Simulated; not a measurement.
A set of 12 reactions (redistribution), with CCSD(T)/CBS values in kJ/mol:

```json
{"reaction": "`B[S][GaH][SiH3]` + `BC(O)O` → `[BH2][GaH][SiH3]` + `BSC(O)O`", "ΔE": "135.6"}
{"reaction": "`N=[C](O)[AlH2]` + `C[SiH]([SiH3])[SbH2]` → `C[SiH]([AlH2])[SbH2]` + `N=C(O)[SiH3]`", "ΔE": "-6.2"}
{"reaction": "`CO[Si]([SiH3])(Cl)Cl` + `[CH3][GeH]([OH])[F]` → `C[Si]([SiH3])(Cl)Cl` + `C[O][GeH]([OH])[F]`", "ΔE": "59.1"}
{"reaction": "`[SiH3]C1[SiH2]S1` + `[OH][SnH2][NH][SiH3]` → `[SiH3][NH][SnH2][SiH3]` + `OC1[SiH2]S1`", "ΔE": "105.5"}
{"reaction": "`BC(F)[SiH2][SiH3]` + `OB(F)F` → `OB(F)[SiH2][SiH3]` + `BC(F)F`", "ΔE": "223.6"}
{"reaction": "`[NH2][Zn][AlH][F]` + `CN[SiH3]` → `[F][AlH][NH][SiH3]` + `[CH3][Zn][NH2]`", "ΔE": "-145.7"}
{"reaction": "`BC(F)[SiH2][SiH3]` + `C[SiH](O)[SiH3]` → `B[SiH](O)[SiH3]` + `CC(F)[SiH2][SiH3]`", "ΔE": "68.1"}
{"reaction": "`FCO[SiH2][SiH3]` + `O[BH][GaH2]` → `[SiH3][BH][GaH2]` + `O[SiH2]OCF`", "ΔE": "21.0"}
{"reaction": "`[OH][Ta]([OH])([OH])([F])[F]` + `C[O][Ga]([NH2])[NH2]` → `C[O][Ta]([OH])([OH])([F])[F]` + `[NH2][Ga]([NH2])[OH]`", "ΔE": "-26.0"}
{"reaction": "`O[SiH](O)F` + `C[N]([GeH3])[SiH2]O` → `CN([SiH2]O)[SiH](O)F` + `[OH][GeH3]`", "ΔE": "32.8"}
{"reaction": "`[Cl][Sn][Cl]` + `C[S][SnH2][Cl]` → `C[S][Sn][Cl]` + `[Cl][SnH2][Cl]`", "ΔE": "5.6"}
{"reaction": "`FBSCF` + `N[SiH2]OC[SiH3]` → `N[SiH2]OBF` + `FCSC[SiH3]`", "ΔE": "-141.3"}
```

Isolated molecules relaxed with PBE0-D4/def2-TZVP; ΔE leaves out vibrations. CCSD(T)/CBS is the MP2 limit (def2-TZVPP, def2-QZVPP) plus CCSD(T) − MP2 in def2-TZVPP, frozen cores. This one scheme is used for every species. DFT in def2-TZVPP. B3LYP here is the variant with VWN-RPA as its local correlation; programs differ in this. Elements past krypton have def2 core potentials. For Ga, Ge, Sb, Sn, Ta outer-core shells are correlated without core-valence functions, which leaves a few kJ/mol of doubt a bond. Scalar relativity is left out up to krypton. One conformer a species, not always the lowest. Close contacts that the SMILES don't draw, and that count in the energies: O···B 1.66 Å in `BC(O)O`.

(1) Give the mean, mean absolute and largest difference (level minus CCSD(T)/CBS, kJ/mol) for: PBE-D4, r2SCAN-D4, B3LYP-D4, PBE, r2SCAN, PBE0, MP2/def2-TZVPP, SCS-MP2/def2-TZVPP, CCSD/def2-TZVPP, CCSD(T)/def2-TZVPP, HF/def2-QZVPP, MP2/def2-QZVPP, HF/CBS(def2), CCSD/CBS(def2). (Best estimate.)

The largest T1 diagnostic in the set is 0.018, for `[OH][Ta]([OH])([OH])([F])[F]` (customary mark 0.02).

CCSD(T)/CBS is a level of theory with its own doubt, and the functionals carry their triple-zeta basis error, so these figures describe this set and don't rank the functionals.

Answers

(1) The program gave:
```tsv
level	mean	mean absolute	largest
PBE-D4	-0.3	9.5	-27.4
r2SCAN-D4	-0.7	4.6	-13.4
B3LYP-D4	0.4	5.5	-14.7
PBE	-0.6	9.9	-27.6
r2SCAN	-0.8	4.4	-13.3
PBE0	-0.5	7.3	-23.0
MP2/def2-TZVPP	1.4	5.5	-15.4
SCS-MP2/def2-TZVPP	0.7	3.0	7.9
CCSD/def2-TZVPP	-0.3	2.1	5.4
CCSD(T)/def2-TZVPP	-0.2	2.3	4.1
HF/def2-QZVPP	-1.1	8.8	20.4
MP2/def2-QZVPP	1.6	5.7	-15.3
HF/CBS(def2)	-1.1	8.8	20.4
CCSD/CBS(def2)	-0.1	2.0	-4.2
```

Wall times of runs on species here (3 to 15 atoms): PBE-D4/def2-TZVPP single point (47 runs), 0.4 to 16 s each on 2 to 4 threads, plus one NVIDIA H100 GPU for 3 of the runs; r2SCAN-D4/def2-TZVPP single point (47 runs), 0.75 to 21 s each on 2 to 4 threads, plus one NVIDIA H100 GPU for 3 of the runs; B3LYP-D4/def2-TZVPP single point (47 runs), 0.55 to 32 s each on 2 to 4 threads, plus one NVIDIA H100 GPU for 3 of the runs; MP2/def2-QZVPP single point (41 runs), 3.5 to 75 s each on 2 to 4 threads, plus one NVIDIA H100 GPU for 8 of the runs; PBE0-D4/def2-TZVP relaxation (47 runs), 2.2 s to 9 min each on 2 to 4 threads, plus one NVIDIA H100 GPU for 7 of the runs; PBE0-D4/def2-TZVP vibrational analysis (29 runs), 11 s to 8.5 min each on 2 to 4 threads, plus one NVIDIA H100 GPU for one of the runs. They ran on various AMD EPYC, Arm Neoverse and Intel Xeon processors (where recorded). Some hosts and some GPUs were shared, and the program was a development build.
